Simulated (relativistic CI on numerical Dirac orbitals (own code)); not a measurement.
## Mc⁴¹⁺: q coefficients and field-shift factors

Calculated at this level of theory: Dirac-Coulomb-Breit CI, orbitals from a KLI potential per configuration, derivatives by finite differences, unscaled Slater integrals, QED left out (own radial code, finite nucleus).

Configuration list (outside the closed core [Kr] 4d10 4f14): 5s2 5p6 5d6, 5s2 5p6 5d5 5f, 5s2 5p4 5d8, 5s2 5p6 5d5 6s, 5s 5p6 5d7, 5s2 5p6 5d4 6s2, 5p6 5d8, 5s 5p6 5d5 6s2. Levels of other configurations are missing.

With x = (α/α₀)² − 1 an excitation energy changes as ω = ω₀ + qx; K = 2q/ω₀ is the relative enhancement. Terms are leading LS components, so labels can repeat. The field-shift factor is F = δν/δ⟨r²⟩ for the transition from the lowest level.

Lowest level 5s2 5p6 5d6 3F_4.

```tsv
Level	ω₀ (cm⁻¹)	q (cm⁻¹)	F (GHz/fm²)
5s2 5p6 5d6 3P_2	20164	2022	-3.42
5s2 5p6 5d6 3P_0	73193	7792	11.3
5s2 5p6 5d6 5D_3	346591	377400	186
5s2 5p6 5d6 5D_4	350125	373400	187
5s2 5p6 5d6 5D_1	358628	377100	190
5s2 5p6 5d6 3G_5	376516	372800	189
5s2 5p6 5d6 3H_6	379724	372000	190
5s2 5p6 5d6 3F_2	391695	375400	182
5s2 5p6 5d6 3D_3	397791	374700	195
5s2 5p6 5d6 3P_0	418771	372300	199
5s2 5p6 5d6 3P_1	434761	377800	195
5s2 5p6 5d6 1G_4	438843	376700	196
5s2 5p6 5d6 1D_2	439870	380500	199
```

At this charge energies of transitions that change n are usually good to better than 1 %, and those within a shell (Δn = 0) to a few per cent.

Q: Which transition from the lowest level has the largest |K|?

A: 5s2 5p6 5d6 5D_3 at 346591 cm⁻¹, K = 2.18.
